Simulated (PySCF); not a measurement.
## Four-centre ligand exchange

Start structure (C2H8BF, closed shell), relaxed at PBE0-D4/def2-TZVP:

B1  (-0.024, 0.398, 1.290)
C2  (-0.177, -0.713, 0.204)
C3  (-0.722, -0.306, -1.160)
H4  (-0.702, 1.385, 1.246)
H5  (0.609, 0.178, 2.282)
H6  (2.019, 0.845, -0.355)
F7  (1.780, 1.483, 0.268)
H8  (0.728, -1.327, 0.109)
H9  (-0.892, -1.399, 0.693)
H10  (-1.665, 0.236, -1.056)
H11  (-0.036, 0.364, -1.686)
H12  (-0.898, -1.166, -1.811)
(Å)

The step: C₂H₇B ([BH2][CH2][CH3]) + HF → BH₂F ([BH2][F]) + C₂H₆ (CC); bonds formed: B1–F7, C2–H6; bonds broken: B1–C2, H6–F7. Computed with PySCF 2.14 with density fitting (its default auxiliary sets; JK sets also for MP2 and CCSD(T)) (basis: def2-TZVPP and def2-QZVPP); correlated methods freeze the cores. Extrapolation: Hartree–Fock as exp(−7.88 √X), correlation as X^−2.97. Energies below are by CCSD(T) at an estimated basis limit (MP2 extrapolated from triple and quadruple zeta, plus CCSD(T) − MP2 in triple zeta).

Problem. What are the electronic barrier and the energy of the step, from the start structure to the end structure? (An estimate is asked for; the value comes from the calculation.)

Solution. Computed: Barrier 79.1 kJ/mol; step energy -138.5 kJ/mol (downhill); reverse barrier, their difference, 217.6 kJ/mol. Barrier and step energy count from the start structure, the reverse barrier from the end structure.

The saddle point: One imaginary mode of 1102i cm⁻¹.
```csv
pair,start (Å),saddle (Å),end (Å)
B1–F7,2.34,1.66,1.32
C2–H6,2.75,1.43,1.09
B1–C2,1.56,1.70,3.23
H6–F7,0.92,1.13,2.85
```

Zero-point energy (harmonic, PBE0-D4): ZPE is 252.6 kJ/mol at the start and 252.1 kJ/mol at the saddle, so the barrier goes from 79.1 to 78.6 kJ/mol.

The T1 diagnostic stays at or below 0.011. The start structure is not quite a true minimum (one mode of 79i cm⁻¹).

Labels in which every atom is bracketed show which atoms are joined, not bond orders.

For scale, one of the runs: CCSD(T)/def2-TZVPP, 236 basis functions, launched by `OMP_NUM_THREADS=4 python run.py`. The run took 19 min on 4 CPU threads of an Intel Xeon (shared host), with 4.6 GiB of host memory at its peak.
